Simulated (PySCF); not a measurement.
Geometries of 2 isomers of C3H9AlS, from PBE0-D3(BJ)/def2-SVP geometry optimisation, gas phase (PySCF 2.14.0). One conformer each, no zero-point energy, no frequencies.

Problem. Which is lower in electronic energy at this level?
A.
```xyz
14
angstrom
C     -2.450   -0.142   -0.110
C     -1.634   -0.302    1.156
S     -0.046   -1.188    0.878
Al     1.302    0.452    0.367
C      3.148    0.022   -0.096
H     -3.426    0.319    0.114
H     -1.930    0.501   -0.836
H     -2.629   -1.115   -0.591
H     -1.431    0.673    1.624
H     -2.173   -0.908    1.899
H      0.679    1.916    0.432
H      3.726    0.912   -0.391
H      3.189   -0.701   -0.927
H      3.668   -0.448    0.756
```
B.
```xyz
14
angstrom
C     -0.993   -1.514    0.297
C     -0.296   -0.186    0.054
C     -1.251    0.994    0.095
S      1.024    0.026    1.341
Al     2.726    0.702    0.170
H     -1.464   -1.533    1.292
H     -0.286   -2.354    0.240
H     -1.782   -1.673   -0.457
H      0.204   -0.214   -0.928
H     -0.733    1.938   -0.128
H     -1.712    1.090    1.090
H     -2.056    0.859   -0.646
H      2.546    0.826   -1.405
H      4.063    1.023    0.956
```

Solution. A. That is `CC[S][AlH][CH3]`, 7.6 kcal/mol below the other.

```json
{"SMILES": "CC[S][AlH][CH3]", "atoms numbered as above": "[CH3:1][CH2:2][S:3][AlH:4][CH3:5]", "E (Eh)": "-759.71732", "relative (kcal/mol)": "0.0", "relative (kJ/mol)": "0.0", "dipole (D)": "0.96"}
{"SMILES": "CC(C)[S][AlH2]", "atoms numbered as above": "[CH3:1][CH:2]([CH3:3])[S:4][AlH2:5]", "E (Eh)": "-759.70518", "relative (kcal/mol)": "7.6", "relative (kJ/mol)": "31.9", "dipole (D)": "1.61"}
```

Of two timed runs behind this (PBE0-D3(BJ)/def2-SVP geometry optimisation; inputs of 14 atoms), the shorter took 30 s of wall time and the longer 80 s, on one thread of Arm Neoverse V1. The hosts were shared with other jobs, which can slow a run.
